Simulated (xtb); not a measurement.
xtb input (GFN1-xTB):

```bash
xtb mol.xyz --gfn 1 --sp --chrg 0 --uhf 1
```
mol.xyz:
```
8

Br     2.05155216    -1.16709316     0.38504275
C      0.35840448    -0.36350921     0.10699171
C     -0.85090344    -1.07984841     0.22951701
C     -2.01423254    -0.46891997     0.02383935
Se    -1.64015217     1.34764952    -0.41101169
C      0.18153725     0.94013449    -0.22560581
H     -3.02736972    -0.82959217     0.06689241
H      0.93938359     1.69062748    -0.37744497
```

End of the output:

```
         :::::::::::::::::::::::::::::::::::::::::::::::::::::
         ::                     SUMMARY                     ::
         :::::::::::::::::::::::::::::::::::::::::::::::::::::
         :: total energy             -16.628332472583 Eh    ::
         :: gradient norm              0.023539167034 Eh/a0 ::
         :: HOMO-LUMO gap              2.624253302156 eV    ::
         ::.................................................::
         :: SCC energy               -16.801471320071 Eh    ::
         :: -> electrostatic           0.005248390970 Eh    ::
         :: repulsion energy           0.177287722122 Eh    ::
         :: dispersion energy         -0.004148874634 Eh    ::
         :: halogen bond corr.         0.000000000000 Eh    ::
         :: add. restraining           0.000000000000 Eh    ::
         :: total charge              -0.000000000000 e     ::
         :::::::::::::::::::::::::::::::::::::::::::::::::::::

           -------------------------------------------------
          |                Property Printout                |
           -------------------------------------------------

    * Orbital Energies and Occupations

         #    Occupation            Energy/Eh            Energy/eV
      -------------------------------------------------------------
         1        2.0000           -0.9248813             -25.1673
       ...           ...                  ...                  ...
         4        2.0000           -0.6329814             -17.2243
         5        2.0000           -0.6023463             -16.3907
         6        2.0000           -0.5670933             -15.4314
         7        2.0000           -0.5413374             -14.7305
         8        2.0000           -0.5097290             -13.8704
         9        2.0000           -0.5080493             -13.8247
        10        2.0000           -0.4994133             -13.5897
        11        2.0000           -0.4736561             -12.8888
        12        2.0000           -0.4491485             -12.2220
        13        2.0000           -0.4267816             -11.6133
        14        2.0000           -0.4202607             -11.4359
        15        2.0000           -0.4026558             -10.9568
        16        1.0000           -0.3687837             -10.0351 (HOMO)
        17                         -0.2723442              -7.4109 (LUMO)
Note: The following floating-point exceptions are signalling: IEEE_DENORMAL
normal termination of xtb
        18                         -0.2408711              -6.5544
        19                         -0.2056944              -5.5972
        20                         -0.1972663              -5.3679
        21                         -0.1639897              -4.4624
        22                         -0.0965148              -2.6263
        23                         -0.0926687              -2.5216
        24                         -0.0858447              -2.3360
        25                         -0.0833392              -2.2678
        26                         -0.0679114              -1.8480
        27                         -0.0472617              -1.2861
       ...                                ...                  ...
        38                          0.6512975              17.7227
      -------------------------------------------------------------
                  HL-Gap            0.0964395 Eh            2.6243 eV
             Fermi-level           -0.3531419 Eh           -9.6095 eV

  Mulliken/CM5 charges         n(s)   n(p)   n(d)
     1Br   -0.07780 -0.06176   1.948  5.117  0.012
     2C     0.06308  0.04489   1.094  2.843  0.000
     3C    -0.07574 -0.08099   1.210  2.866  0.000
     4C    -0.04407 -0.09863   1.088  2.956  0.000
     5Se    0.12650  0.13261   1.951  3.945 -0.023
     6C    -0.07287 -0.12885   1.085  2.988  0.000
     7H     0.03973  0.09529   0.960  0.000  0.000
     8H     0.04118  0.09745   0.959  0.000  0.000

Wiberg/Mayer (AO) data.
largest (>0.10) Wiberg bond orders for each atom

 ---------------------------------------------------------------------------
     #   Z sym  total        # sym  WBO       # sym  WBO       # sym  WBO
 ---------------------------------------------------------------------------
     1  35 Br   1.140 --     2 C    0.990
     2   6 C    3.957 --     6 C    1.637     3 C    1.247     1 Br   0.990
     3   6 C    3.344 --     4 C    1.823     2 C    1.247     5 Se   0.189
     4   6 C    3.962 --     3 C    1.823     5 Se   0.992     7 H    0.977
                             6 C    0.133
     5  34 Se   2.410 --     6 C    1.118     4 C    0.992     3 C    0.189
     6   6 C    3.963 --     2 C    1.637     5 Se   1.118     8 H    0.981
                             4 C    0.133
     7   1 H    1.009 --     4 C    0.977
     8   1 H    1.003 --     6 C    0.981
 ---------------------------------------------------------------------------

Topologies differ in total number of bonds
Writing topology from bond orders to xtbtopo.mol

 dipole moment from electron density (au)
     X       Y       Z
  -0.7206   0.7544  -0.2210  total (Debye):    2.710

           -------------------------------------------------
          | TOTAL ENERGY              -16.628332472583 Eh   |
          | GRADIENT NORM               0.023539167034 Eh/α |
          | HOMO-LUMO GAP               2.624253302156 eV   |
           -------------------------------------------------

------------------------------------------------------------------------
------------------------------------------------------------------------
 total:
 SCF:
```
